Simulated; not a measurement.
Geometry (Å), basis def2-TZVP:
```xyz
2

La     0.00000     0.00000    -0.23656
O      0.00000     0.00000     1.68548
```

Output of a run of the program:

```
WARN dft: RAYON_NUM_THREADS=1 ignored (pool sized by the plan → 1); use --threads N
Functional definition: r2SCAN
integrals: 0.03 GiB planned
469 factors; their error is unknown
mean field: 0.27 GiB planned
mean field evaluation 1: about -2891.8218 eV, gradient 6.1e1 eV
mean field evaluation 2: about -2642.1842 eV, gradient 1.5e2 eV
mean field evaluation 4: about -2904.6807 eV, gradient 2.1e1 eV
mean field evaluation 8: about -2906.6772 eV, gradient 2.5e-2 eV
mean field evaluation 16: about -2906.6748 eV, gradient 1.2e-3 eV
mean field evaluation 32: about -2905.1973 eV, gradient 1.8e0 eV
mean field evaluation 64: about -2906.4271 eV, gradient 2.7e0 eV
mean field -2906.67480763 eV, -106.8183289654 hartree, gradient 9.7e-6 eV, S^2 0.753267; 5 other end points of the search recorded, 0 dependent functions left out
the calculation of the forces begins
reference -2906.67484342 eV, -106.8183302806 hartree; 10, 9 occupied and 61, 62 virtual orbitals, 469 factors
relax step   1: F+E_penalty+E_count = -2906.67480763 eV  Δ(F+E_penalty+E_count) = +0.000e0 eV  max|allowed force component| = 1.008e-1 eV/Å  Δτ_max = 0.0000 Å  (164 SCF iters, accepted)
these checks for a lower state are left out or cut short: starts, cluster_reference, orbital_swaps, neighbouring_geometries, increment
integrals: 0.03 GiB planned
469 factors; their error is unknown
mean field: 0.27 GiB planned
mean field -2906.67495122 eV, -106.8183342422 hartree, gradient 2.4e-6 eV, S^2 0.753231; 0 other end points of the search recorded, 0 dependent functions left out
the calculation of the forces begins
reference -2906.67498706 eV, -106.8183355592 hartree; 10, 9 occupied and 61, 62 virtual orbitals, 469 factors
relax step   2: F+E_penalty+E_count = -2906.67495122 eV  Δ(F+E_penalty+E_count) = -1.436e-4 eV  max|allowed force component| = 2.213e-2 eV/Å  Δτ_max = 0.0018 Å  (55 SCF iters, accepted)
these checks for a lower state are left out or cut short: starts, cluster_reference, orbital_swaps, neighbouring_geometries, increment
integrals: 0.03 GiB planned
469 factors; their error is unknown
mean field: 0.27 GiB planned
mean field -2906.67495841 eV, -106.8183345066 hartree, gradient 2.3e-6 eV, S^2 0.753238; 0 other end points of the search recorded, 0 dependent functions left out
the calculation of the forces begins
reference -2906.67499424 eV, -106.8183358233 hartree; 10, 9 occupied and 61, 62 virtual orbitals, 469 factors
relax step   3: F+E_penalty+E_count = -2906.67495841 eV  Δ(F+E_penalty+E_count) = -7.194e-6 eV  max|allowed force component| = 1.510e-5 eV/Å  Δτ_max = 0.0003 Å  (43 SCF iters, accepted)
integrals: 0.03 GiB planned
469 factors; their error is unknown
mean field: 0.27 GiB planned
mean field evaluation 96: about -2906.6773 eV, gradient 5.6e-2 eV
mean field evaluation 128: about -2905.1961 eV, gradient 1.8e0 eV
mean field evaluation 160: about -2906.6388 eV, gradient 5.0e-1 eV
mean field -2906.67495841 eV, -106.8183345066 hartree, gradient 2.3e-6 eV, S^2 0.753238; 6 other end points of the search recorded, 0 dependent functions left out
the calculation of the forces begins
reference -2906.67499424 eV, -106.8183358233 hartree; 10, 9 occupied and 61, 62 virtual orbitals, 469 factors
Total energy: -2906.67499424 eV, -106.8183358233 hartree
Atom 0 at     0.000000    -0.000000    -0.235065 Å, force     0.000000     0.000000    -0.000015 eV/Å
Atom 1 at    -0.000000     0.000000     1.683985 Å, force    -0.000000    -0.000000     0.000015 eV/Å
Dipole moment:    -0.000000    -0.000000    -0.819337 e Å
```

Q: Write an input that produces this run.

A: This is not unique; one that fits is 
Input:
```yaml
crystal:
  periodic: [false, false, false]
  atoms:
    - {symbol: La, position_ang: [-0.00000000, -0.00000000, -0.23655829]}
    - {symbol: O, position_ang: [0.00000000, 0.00000000, 1.68547780]}
basis:
  gaussian:
    orbitals: def2-TZVP
hamiltonian:
  xc: {name: r2SCAN}
magnetization: {spin_polarized: true, initial_magnetization: 1}
relax: {f_tol: 0.003, max_steps: 100}
```
